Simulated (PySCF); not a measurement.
C6H4FNO2.
SMILES with atom numbers: `[O:1]=[N+:2]([O-:3])[c:4]1[cH:5][cH:6][c:7]([F:8])[cH:9][cH:10]1` (hydrogens: H11 on C5; H12 on C6; H13 on C9; H14 on C10)

Computed geometry: GFN2-xTB, gas phase.

(1) What internal coordinates does the optimisation give?

## Answers

(1) 
| bond | length (Å) |
| --- | --- |
| O1=N2, N2–O3 | 1.211 |
| N2–C4 | 1.444 |
| C4–C5, C4–C10 | 1.390 |
| C5–C6, C9–C10 | 1.380 |
| C6–C7, C7–C9 | 1.387 |
| C7–F8 | 1.340 |
| C5–H11, C10–H14 | 1.079 |
| C6–H12, C9–H13 | 1.078 |

Bonds in one row agree within 0.01 Å and their mean is given. A selection of angles:
| angle | degrees |
| --- | --- |
| O1–N2–O3 | 124.9 |
| O1–N2–C4 | 117.5 |
| N2–C4–C5 | 119.4 |
| C5–C4–C10 | 121.5 |
| C4–C5–C6 | 119.3 |
| C5–C6–C7 | 118.7 |
| C6–C7–F8 | 118.8 |
| C6–C7–C9 | 122.4 |

Dihedral angles: O1–N2–C4–C5 180° (antiperiplanar).

N2 (nitro nitrogen) is planar (angles 124.9°, 117.5° and 117.5°, sum 360.0°, 0.00 Å off the plane of its three neighbours). Of the pairs four or more bonds apart, O1···H14 is among the closest relative to their van der Waals radii: 2.37 Å, 87 % of the sum of Bondi's values. The 10 heavy atoms lie in one plane (0.001 Å rms). The 6-membered ring C4–C5–C6–C7–C9–C10 has internal angles of 118.7° to 122.4° (sum 720°, against 720° for a flat polygon); it is planar, 0.00 Å rms from its mean plane, widest ring torsion 0°.

Point group: C2v (tolerance 0.08 Å). GFN2-xTB frequencies: not computed here.

Time and hardware: the B3LYP/pcJ-1 indirect spin-spin coupling run behind this (14 atoms in its input) needed 68 s of wall time on one thread (processor not recorded).
